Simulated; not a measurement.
**Ligand exchange: GaH2(CH3) + Sn(CH3)3I → GaH2I + Sn(CH3)4**

Gas-phase species: GaH2(CH3), singlet; Sn(CH3)3I (iodotrimethylstannane), singlet; GaH2I `[GaH2][I]`, singlet; Sn(CH3)4 (tetramethyltin), singlet. The partners trade CH3 for I: Ga–CH3 and Sn–I bonds give way to Ga–I and Sn–CH3.

Shapes, held fixed at every level: PBE0-D4/def2-TZVP. Programs: an electronic-structure code. Electronic energies: no zero-point or thermal term.

```csv
level,kind,ΔE (kJ/mol),less CCSD(T)/def2-TZVPP
HF/def2-TZVPP,Hartree–Fock,-2.8,+4.1
SPW92/def2-TZVPP,LDA,-1.3,+5.6
B3LYP-D4/def2-TZVPP,global hybrid,+0.2,+7.1
wB97M-V/def2-TZVPP,range-separated hybrid,-0.9,+6.0
B2PLYP/def2-TZVPP,double hybrid,-2.4,+4.5
MP2/def2-TZVPP,perturbation theory,-2.7,+4.2
CCSD(T)/def2-TZVPP,coupled cluster or CI,-6.9,0.0
```

The highest level, CCSD(T)/def2-TZVPP, gives ΔE = -6.9 kJ/mol; the levels span -6.9 to +0.2. They disagree on the sign: 1 of 7 are positive. The column of differences is taken from that level and isn't an error. No measured value is set beside it here. For atoms past krypton def2 sets carry core potentials with scalar relativity. Relativity is left out for Ga. Outer-core shells of Ga, I, Sn are correlated, in sets that cover them unevenly. CCSD(T)/def2-TZVPP lies outside the range of the other correlated levels here, so it shouldn't be taken on trust.

Time and hardware: 22 timed runs behind this (inputs of 4 to 17 atoms) took 0.6 s to 4.2 min of wall time each (median 4.8 s), on 2 threads of AMD EPYC 7R13 (where recorded), plus one NVIDIA H100 GPU for 11 of the runs. Some hosts and some GPUs were shared with other jobs. The program was a development build.
